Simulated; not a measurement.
`C[SiH](C)[GeH3]` + `N[Si](N)(F)F` → `CN[Si](N)(F)F` + `C[SiH2][GeH3]`  (substitution at a C–Si bond)

Isolated molecules relaxed with PBE0-D4/def2-TZVP; ΔE leaves out vibrations. CCSD(T)/CBS adds triple-zeta CCSD(T) − MP2 to the extrapolated MP2 energy (def2 sets, frozen cores). DFT in def2-TZVPP. For Ge outer-core shells are correlated without core-valence functions, which leaves a few kJ/mol of doubt a bond. Scalar relativity is left out up to krypton. One conformer a species, not always the lowest.

`C[SiH](C)[GeH3]`:

Z-matrix (Å, degrees):
```
C
Si 1 1.875
H 1 1.092 2 111.2
H 1 1.093 2 110.6 3 120.0
H 1 1.093 2 110.9 3 -120.1
C 2 1.875 1 111.1 3 -178.9
Ge 2 2.383 1 109.9 3 59.2
H 2 1.493 1 109.1 3 -58.6
H 6 1.092 2 111.1 1 178.9
H 6 1.093 2 110.6 1 58.9
H 6 1.093 2 110.9 1 -60.9
H 7 1.541 2 111.8 1 -179.8
H 7 1.542 2 110.9 1 60.6
H 7 1.541 2 111.8 1 -59.1
```

`N[Si](N)(F)F`:

Z-matrix (Å, degrees):
```
Si
N 1 1.684
F 1 1.591 2 116.6
N 1 1.684 2 110.3 3 119.5
F 1 1.591 2 104.9 3 -114.2
H 2 1.005 1 121.6 3 -69.2
H 2 1.006 1 121.5 3 85.8
H 4 1.005 1 121.6 2 50.3
H 4 1.006 1 121.5 2 -154.7
```

`CN[Si](N)(F)F`:

```xyz
12

C     0.344    1.908    0.047
N    -0.309    0.650   -0.257
Si    0.323   -0.892   -0.032
N    -0.927   -2.017    0.088
F     1.300   -0.779    1.221
F     1.266   -1.452   -1.187
H    -0.354    2.612    0.508
H     0.777    2.384   -0.840
H     1.152    1.735    0.759
H    -1.106    0.735   -0.867
H    -0.794   -2.973   -0.194
H    -1.672   -1.911    0.754
```

`C[SiH2][GeH3]`:

```xyz
11

C    -0.723    1.496   -0.555
Si    0.583    0.153   -0.642
Ge    0.220   -1.514    1.017
H    -0.545    2.255   -1.321
H    -0.711    1.986    0.420
H    -1.719    1.078   -0.714
H     1.939    0.737   -0.441
H     0.567   -0.498   -1.982
H    -1.160   -2.174    0.838
H     0.261   -0.899    2.429
H     1.287   -2.621    0.951
```

| level | ΔE (eV) |
| --- | --- |
| r2SCAN-D4 | 0.88 |
| ωB97X-V | 0.80 |
| B2PLYP | 0.83 |
| MP2/def2-TZVPP | 0.90 |
| CCSD/def2-TZVPP | 0.83 |
| HF/def2-QZVPP | 0.74 |
| MP2/def2-QZVPP | 0.91 |
| CCSD/CBS(def2) | 0.86 |

(1) What does CCSD(T)/CBS give? (An estimate is asked.)

Largest T1 diagnostic among the species: 0.011.

## Answers

(1) Computed: +0.87 eV. The listed levels differ from it by 0.01, -0.07, -0.04, 0.03, -0.04, -0.13, 0.04, -0.01 eV.

In def2-TZVPP, CCSD(T) changes the Hartree–Fock value by +0.09 eV (the triples alone add +0.01 eV) and MP2 changes it by +0.15 eV.

CCSD(T)/CBS has its own doubt, a few kJ/mol and more with outer-core shells, so smaller differences from it don't rank the levels.

Wall-clock times of runs on species here (9 to 14 atoms): PBE0-D4/def2-TZVPP single point (4 runs), 1.9 to 12 s each on 2 to 4 threads, plus one NVIDIA H100 GPU for one of the runs; wB97X-V/def2-TZVPP single point (4 runs), 5.5 to 24 s each on 2 to 4 threads, plus one NVIDIA H100 GPU for one of the runs; PBE0-D4/def2-TZVP relaxation (4 runs), 11 s to 1.8 min each on 2 to 4 threads, plus one NVIDIA H100 GPU for one of the runs; PBE0-D4/def2-TZVP vibrational analysis (2 runs), 82 s to 6.4 min each on 4 threads. They ran on various AMD EPYC and Arm Neoverse processors. The hosts and some GPUs were shared, and the program was a development build.
